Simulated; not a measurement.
Values are calculated unless marked as measured or tabulated.
The nobelium ion No4+, configuration [Rn] 5f12 (the NIST ground configuration). Code: a radial shooting solver on a logarithmic mesh with Libxc functionals. Model: Dirac Kohn-Sham, LDA (Slater exchange, Perdew-Wang correlation), spin-unpolarised, spherical densities, point nucleus; open shells fill j = l - 1/2 first.

Radial electron density D(r) = 4 pi r^2 rho(r):

r (bohr),D(r) (e/bohr)
0.002448,103.6
0.002827,116.1
0.003265,128.6
0.0038,141.2
0.004389,151.9
0.005069,160.6
0.005854,166.7
0.006815,169.6
0.007871,168.7
0.00909,164.8
0.0105,158.6
0.01222,151.5
0.01411,146.7
0.0163,145.9
0.01882,151.0
0.02191,162.8
0.02531,177.9
0.02923,192.5
0.03376,201.5
0.0393,200.5
0.04538,189.9
0.05241,175.4
0.06053,166.0
0.07047,169.2
0.08138,183.7
0.09398,198.5
0.1085,199.6
0.1264,180.0
0.1459,152.1
0.1685,134.0
0.1946,136.0
0.2266,148.9
0.2617,149.9
0.3022,129.1
0.349,95.75
0.4063,67.48
0.4692,56.59
0.5419,55.29
0.6259,53.28
0.7286,45.89
0.8415,36.43
0.9718,27.87
1.122,21.09
1.307,15.15
1.509,10.21
1.743,6.100
2.012,3.129
2.343,1.272
2.706,0.4374
3.125,0.1181
3.609,0.02418
4.201,0.003215
4.852,0.0003278

D(r) has 4 maxima, at r = 0.00709, 0.0360, 0.102, 0.245 bohr, and minima at 0.0155, 0.0630, 0.178 bohr, inside which lie 2.14, 10.70, 30.33 electrons.

The run behind this took 0.28 s on one thread (processor not recorded).
